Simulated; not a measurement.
Task: Coherent X-ray form factor from a spherical all-electron density. Method: scalar-relativistic Kohn-Sham, BP86, spin-polarised, spherical densities, point nucleus; computed with a radial shooting solver on a logarithmic mesh with Libxc functionals.

| sin(theta)/lambda (1/angstrom) | f0 (electrons) |
|---|---|
| 0.05 | 84.962 |
| 0.1 | 82.128 |
| 0.15 | 78.173 |
| 0.2 | 73.820 |
| 0.25 | 69.571 |
| 0.3 | 65.655 |
| 0.4 | 58.851 |
| 0.5 | 53.032 |
| 0.6 | 47.920 |
| 0.8 | 39.607 |
| 1 | 33.346 |
| 1.25 | 27.257 |
| 1.5 | 22.502 |
| 2 | 16.532 |

The species is in the configuration that NIST lists as its ground one. Which atom or ion scatters so?

Result: The radium ion Ra2+, [Rn]. Extrapolating in s^2 from the first two rows gives f0(0) = 85.9, near the electron count 86; among species with that count, the fall with angle is slower the higher Z, and the table is that of Z = 88; from so few rows the species is fixed only to a neighbour or two.

Timing: the run behind this took 0.45 s of wall time on one thread (processor not recorded).
